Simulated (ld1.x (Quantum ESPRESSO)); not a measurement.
neptunium TM: all-electron and pseudo phase curves

* Element: neptunium
* Generator: ld1.x (Quantum ESPRESSO) 7.5
* Type: norm-conserving Troullier–Martins (Kleinman–Bylander form)
* Functional: LDA (PZ)
* Relativity: scalar-relativistic
* Frozen core: [Xe] 4f14 5d10
* Valence charge: 15
* Reference configuration: 5f4 6s2 6p6 6d1 7s1 7p0 (charge +1)
* Partial waves: 6s (bound): rc 2.45 bohr; 6p (bound): rc 1.85 bohr; 5f (bound): rc 1.85 bohr; 6d (bound): rc 3.65 bohr
* Local potential: the d channel
* Core correction: Bessel-smoothed model core, default radius (core density twice the valence density)

Occupied shells without a wave of their own: 7s. They enter only through the test configuration that unscreens the potential, and ld1.x also counts them in the model core charge.

The phase is arctan(r·u′/u) with u = r·R(r), unwrapped; energies in Ry, scanned from -6 to 5 Ry. A pole is an energy at which the radial function vanishes at the test radius. The pseudo phase is shifted by a multiple of π to meet the all-electron one at the reference energy, and phase errors are pseudo minus all-electron; the curves can meet again beyond the range given. Levels narrower than the energy grid can be missing from the lists of poles. n/a: not evaluated, since a narrow level or a reset projector energy made the automatic matching unsafe.

```tsv
channel	radius (bohr)	reference energy (Ry)	poles, all-electron	poles, pseudo	unbroken range about the reference energy with phases within 0.05 rad	phase error 1 Ry above the reference energy (rad)
s	3.95	-4.15	0.06, 4.21	-0.34, 2.53	n/a	n/a
p	3.95	-2.23	-2.21, 1.08	-2.21, 0.97, 4.48	below -0.4	-0.001
d	3.95	-0.60	-0.31, 2.75	-0.31, 2.60	below 0.8	-0.007
f	3.95	-0.78	-0.76, 1.63	-0.76, 1.76	below 0.3	+0.035
```

The potential misses its own reference levels by up to 1.5 eV, so it is not fit for use. ld1.x takes every shell without a wave as core, so the model core holds the 7s electrons as well and exchange and correlation see them twice. This cancels in the reference configuration, but the file is broken for other ones, and its errors say nothing about a proper core correction.

Phases in the p channel:

```json
{"E (Ry)": "-6.00", "all-electron": "1.460", "pseudo": "1.460"}
{"E (Ry)": "-5.48", "all-electron": "1.453", "pseudo": "1.453"}
{"E (Ry)": "-4.96", "all-electron": "1.446", "pseudo": "1.446"}
{"E (Ry)": "-4.44", "all-electron": "1.437", "pseudo": "1.437"}
{"E (Ry)": "-3.92", "all-electron": "1.426", "pseudo": "1.426"}
{"E (Ry)": "-3.40", "all-electron": "1.410", "pseudo": "1.410"}
{"E (Ry)": "-2.88", "all-electron": "1.387", "pseudo": "1.387"}
{"E (Ry)": "-2.36", "all-electron": "1.288", "pseudo": "1.288"}
{"E (Ry)": "-1.84", "all-electron": "-1.778", "pseudo": "-1.778"}
{"E (Ry)": "-1.32", "all-electron": "-1.861", "pseudo": "-1.861"}
{"E (Ry)": "-0.80", "all-electron": "-2.047", "pseudo": "-2.054"}
{"E (Ry)": "-0.28", "all-electron": "-3.152", "pseudo": "-3.249"}
{"E (Ry)": "0.24", "all-electron": "-4.436", "pseudo": "-4.467"}
{"E (Ry)": "0.76", "all-electron": "-4.651", "pseudo": "-4.670"}
{"E (Ry)": "1.28", "all-electron": "-4.744", "pseudo": "-4.767"}
{"E (Ry)": "1.80", "all-electron": "-4.820", "pseudo": "-4.865"}
{"E (Ry)": "2.32", "all-electron": "-4.932", "pseudo": "-5.100"}
{"E (Ry)": "2.84", "all-electron": "-5.305", "pseudo": "-7.015"}
{"E (Ry)": "3.36", "all-electron": "-7.217", "pseudo": "-7.665"}
{"E (Ry)": "3.88", "all-electron": "-7.649", "pseudo": "-7.785"}
{"E (Ry)": "4.40", "all-electron": "-7.756", "pseudo": "-7.846"}
{"E (Ry)": "4.92", "all-electron": "-7.809", "pseudo": "-7.897"}
```

Timing: the run behind this took 4 s of wall time on one thread (processor not recorded).
